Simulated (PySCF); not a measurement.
Input for PySCF:
```python
from pyscf import gto, scf

mol = gto.Mole()
mol.atom = '''
    S    -0.00000000   -0.00000000   -0.95002097
    S     0.00000000    0.00000000    0.95002097
'''
mol.basis = '6-31g'
mol.spin = 2
mol.verbose = 4
mol.build()

mf = scf.UHF(mol)
mf = mf.density_fit(auxbasis='def2-universal-jkfit')
mf.kernel()
mf.analyze()
```

Predict the total energy from DF-HF/6-31G (PySCF).

-794.9396 Eh

Estimate the <S^2> that DF-HF/6-31G returns for this input.

2.020

Give the number of basis functions at the level DF-HF/6-31G.

26

These values belong to the state on which the SCF converged, which isn't shown to be the lowest.
